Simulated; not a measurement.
The numbers below are computed, except where a source is named.
Species: Ds. Configuration: [Rn] 5f14 6d9 7s1 (a chosen configuration; the ground configuration is not known). Code: a radial shooting solver on a logarithmic mesh with Libxc functionals. Model: scalar-relativistic Kohn-Sham, SCAN, spin-polarised, spherical densities, finite nucleus; open shells are filled with parallel spins first (spin-orbit coupling, left out, can overturn this in heavy ions); meta-GGA in the generalised Kohn-Sham scheme; Fermi nuclear charge, rms radius 6.05 fm (estimated from 0.836 A^(1/3) + 0.57 fm).

Normalised radial functions P(r) = r R(r), r in bohr:

r	5f up	6p down	6d down
0.0005377	0.0000	0.0021	0.0000
0.000626	0.0000	0.0026	0.0000
0.0007346	0.0000	0.0034	0.0000
0.0008552	0.0000	0.0042	0.0000
0.001004	0.0000	0.0054	0.0000
0.001168	0.0000	0.0068	0.0000
0.001371	0.0000	0.0087	0.0001
0.001596	0.0000	0.0109	0.0001
0.001873	0.0000	0.0138	0.0001
0.00218	0.0000	0.0173	0.0002
0.002559	0.0000	0.0219	0.0003
0.002979	0.0000	0.0274	0.0004
0.003496	0.0000	0.0344	0.0006
0.004102	0.0000	0.0432	0.0009
0.004776	0.0000	0.0532	0.0013
0.005604	0.0001	0.0660	0.0019
0.006524	0.0001	0.0804	0.0028
0.007656	0.0002	0.0979	0.0041
0.008913	0.0003	0.1169	0.0060
0.01046	0.0006	0.1389	0.0088
0.01218	0.0010	0.1608	0.0127
0.01429	0.0018	0.1836	0.0183
0.01664	0.0030	0.2027	0.0258
0.01952	0.0052	0.2170	0.0363
0.02273	0.0086	0.2211	0.0496
0.02667	0.0145	0.2105	0.0673
0.0313	0.0240	0.1797	0.0892
0.03644	0.0381	0.1281	0.1132
0.04276	0.0608	0.0498	0.1403
0.04978	0.0928	-0.0432	0.1649
0.05841	0.1408	-0.1486	0.1843
0.068	0.2032	-0.2374	0.1902
0.0798	0.2888	-0.2933	0.1755
0.0929	0.3873	-0.2861	0.1355
0.109	0.5025	-0.1986	0.0636
0.1269	0.6101	-0.0441	-0.0283
0.1489	0.6980	0.1584	-0.1337
0.1748	0.7292	0.3355	-0.2207
0.2035	0.6766	0.4098	-0.2576
0.2388	0.5127	0.3337	-0.2231
0.278	0.2492	0.1138	-0.1148
0.3262	-0.1209	-0.2063	0.0578
0.3798	-0.5085	-0.4740	0.2297
0.4457	-0.8857	-0.5877	0.3567
0.5188	-1.1504	-0.4667	0.3767
0.6088	-1.2785	-0.1215	0.2696
0.7088	-1.2541	0.3160	0.0635
0.8318	-1.1064	0.7485	-0.2124
0.9683	-0.8964	1.0121	-0.4666
1.136	-0.6549	1.0857	-0.6733
1.333	-0.4359	0.9751	-0.7864
1.552	-0.2714	0.7680	-0.8053
1.822	-0.1497	0.5246	-0.7503
2.121	-0.0772	0.3267	-0.6487
2.489	-0.0343	0.1746	-0.5189
2.897	-0.0140	0.0836	-0.3957
3.4	-0.0049	0.0327	-0.2799
3.958	-0.0016	0.0112	-0.1897
4.645	-0.0004	0.0030	-0.1174
5.407	-0.0001	0.0007	-0.0689
6.346	0.0000	0.0001	-0.0359
7.387	0.0000	0.0000	-0.0175
8.669	0.0000	0.0000	-0.0073

5f up: eigenvalue -56.066 eV, 1 radial node at r = 0.311 bohr, <r> = 0.752 bohr, 90 % of the charge inside 1.14 bohr. 6p down: eigenvalue -52.375 eV, 4 radial nodes at r = 0.0465, 0.132, 0.295, 0.636 bohr, <r> = 1.24 bohr, 90 % of the charge inside 1.77 bohr. 6d down: eigenvalue -5.479 eV, 3 radial nodes at r = 0.121, 0.310, 0.737 bohr, <r> = 1.92 bohr, 90 % of the charge inside 2.99 bohr.

Empty levels of this run are not shown, since the potential may be unsettled where no density lies.

Timing: the run behind this took 4.3 s on one thread (processor not recorded).
